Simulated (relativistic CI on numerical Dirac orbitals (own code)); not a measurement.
## Energy levels of Bh¹⁹⁺

Computed by Dirac-Coulomb-Breit CI, separate exchange-only KLI orbitals for each configuration, model QED, unscaled Slater integrals (own radial code, finite nucleus).

CI space (outside the closed core [Xe] 4f14 5d10): 5f⁸6s², 5f⁶6s²6p², 5f¹⁰, 5f⁹6s, 5f⁸6s6p, 5f⁷6s²7s, 5f⁹7s, 5f⁶6s²7s². The list is cut by size and lacks configurations that can hold low levels.

| No. | Configuration | Term | J | E (cm⁻¹) | % | Next component (%) | Lifetime (s) |
| --- | --- | --- | --- | --- | --- | --- | --- |
| 41 | 5f⁸6s² | ⁵L | 10 | 82956.5 | 34 | 29 ³O | 1.15e-03 |
| 42 | 5f⁸6s² | ⁵L | 9 | 83108.3 | 43 | 19 ³L | 1.40e-03 |
| 43 | 5f⁸6s² | ⁵G | 4 | 84037.0 | 28 | 22 ⁵I | 5.75e-04 |
| 44 | 5f⁸6s² | ³D | 3 | 85837.3 | 16 | 13 ³F | 6.91e-04 |
| 45 | 5f⁸6s² | ⁵H | 6 | 86334.6 | 34 | 10 ³H | 1.05e-03 |
| 46 | 5f⁸6s² | ⁵I | 5 | 87603.8 | 24 | 23 ⁵G | 5.90e-04 |
| 47 | 5f⁸6s² | ⁵I | 7 | 89106.1 | 31 | 26 ⁵H | 6.25e-03 |
| 48 | 5f⁸6s² | ⁵D | 4 | 89281.0 | 18 | 15 ⁵G | 7.23e-04 |
| 49 | 5f⁸6s² | ³P | 0 | 89760.0 | 34 | 31 ⁵D | 1.79e-03 |
| 50 | 5f⁸6s² | ⁵H | 3 | 90293.7 | 42 | 16 ⁵G | 9.46e-04 |
| 51 | 5f⁶(7F)6p²(1S) | ⁷F | 4 | 91491.3 | 12 | 9 ⁵F | 2.29e-03 |
| 52 | 5f⁸6s² | ⁵K | 6 | 92728.1 | 24 | 14 ³I | 1.19e-03 |
| 53 | 5f⁸6s² | ³O | 11 | 93400.2 | 50 | 49 ³N | 4.57e-03 |
| 54 | 5f⁸6s² | ⁵D | 3 | 93723.3 | 35 | 19 ⁷F | 3.07e-04 |
| 55 | 5f⁸6s² | ³O | 12 | 93724.9 | 70 | 29 ¹Q | 1.41e+02 |
| 56 | 5f⁶(5G)6p²(1S) | ⁵G | 5 | 93860.1 | 10 | 9 ⁷F | 8.14e-03 |
| 57 | 5f⁸6s² | ⁵D | 1 | 93967.7 | 35 | 20 ⁵P | 5.51e-04 |
| 58 | 5f⁸6s² | ³F | 3 | 94007.0 | 34 | 18 ⁵G | 1.60e-03 |
| 59 | 5f⁸6s² | ³M | 8 | 94411.9 | 29 | 27 ¹L | 9.19e-04 |
| 60 | 5f⁸6s² | ⁵I | 6 | 94689.6 | 29 | 17 ³H | 1.27e-03 |
| 61 | 5f⁸6s² | ⁵K | 9 | 94874.3 | 34 | 28 ³N | 9.22e-04 |
| 62 | 5f⁸6s² | ⁵G | 2 | 96230.8 | 20 | 14 ⁵P | 5.27e-04 |
| 63 | 5f⁸6s² | ⁵I | 7 | 97156.4 | 26 | 24 ³K | 1.39e-03 |
| 64 | 5f⁸6s² | ⁵I | 5 | 97194.6 | 28 | 15 ³H | 1.02e-03 |
| 65 | 5f⁸6s² | ⁵D | 3 | 98638.7 | 25 | 15 ⁵G | 6.64e-04 |
| 66 | 5f⁸6s² | ⁵G | 4 | 99101.2 | 28 | 24 ³G | 7.54e-04 |
| 67 | 5f⁸6s² | ³D | 1 | 99180.9 | 47 | 20 ⁵P | 1.23e-03 |
| 68 | 5f⁶(7F)6p²(1S) | ⁷F | 0 | 99201.7 | 24 | 18 ³P | 2.22e-04 |
| 69 | 5f⁸6s² | ⁵F | 2 | 101381.7 | 21 | 17 ³P | 8.64e-04 |
| 70 | 5f⁸6s² | ³M | 10 | 101752.3 | 67 | 23 ³N | 5.83e-03 |
| 71 | 5f⁸6s² | ⁵H | 4 | 101982.1 | 24 | 22 ³F | 6.85e-04 |
| 72 | 5f⁸6s² | ⁵K | 7 | 102449.4 | 33 | 24 ⁵H | 1.14e-03 |
| 73 | 5f⁸6s² | ³P | 1 | 103121.3 | 39 | 34 ⁵D | 3.37e-04 |
| 74 | 5f⁸6s² | ³F | 2 | 103635.3 | 36 | 21 ⁵G | 2.64e-03 |
| 75 | 5f⁸6s² | ⁵K | 6 | 104101.8 | 17 | 15 ³K | 6.23e-04 |
| 76 | 5f⁸6s² | ³P | 1 | 104419.9 | 25 | 18 ⁵D | 6.54e-04 |
| 77 | 5f⁸6s² | ³H | 4 | 104424.5 | 29 | 19 ³G | 1.90e-03 |
| 78 | 5f⁸6s² | ³H | 5 | 105386.7 | 28 | 22 ³I | 1.43e-03 |
| 79 | 5f⁸6s² | ³G | 3 | 105731.8 | 27 | 16 ³F | 3.94e-03 |
| 80 | 5f⁸6s² | ³K | 8 | 106231.9 | 46 | 32 ³L | 2.53e-03 |
| 81 | 5f⁸6s² | ³H | 5 | 107433.7 | 19 | 16 ³G | 8.60e-04 |
| 82 | 5f⁸6s² | ³M | 9 | 108406.7 | 33 | 29 ³L | 3.38e-03 |
| 83 | 5f⁸6s² | ³K | 7 | 109502.9 | 30 | 19 ³I | 1.09e-03 |
| 84 | 5f⁶(3F)6p²(1S) | ³F | 2 | 109660.5 | 15 | 14 ⁵G | 4.05e-04 |
| 85 | 5f⁸6s² | ³I | 7 | 110407.0 | 31 | 27 ³K | 1.43e-03 |

Energies count from the lowest computed level; lifetimes are radiative, by E1, M1, E2, M2 decay to levels of this space only. Percentages are summed over parent terms; the parents shown are those of the largest component, closed shells are left out there.

The mean weight of the leading LS term, summed over parents, in these 45 levels is 31 %, and that of the leading jj configuration (from the same eigenvectors) 67 %, so jj coupling describes them better and the LS labels are nominal.

At this charge transitions that keep the count of f electrons are usually good to a few per cent. Terms inside the open d or f shell come out 10 to 20 % too wide with unscaled integrals. Levels that differ in their count of f electrons can be misplaced by several ten thousand cm⁻¹, since the correlation energy of f electrons is missing or only estimated; rates across such gaps can be off by orders of magnitude.

LS names give the leading component of a level, which can be under half, so a name can repeat, a term be missing and a line seem to break the LS rules.

Time and hardware: the calculation behind this took 19 s (wall time) on one thread (processor not recorded).
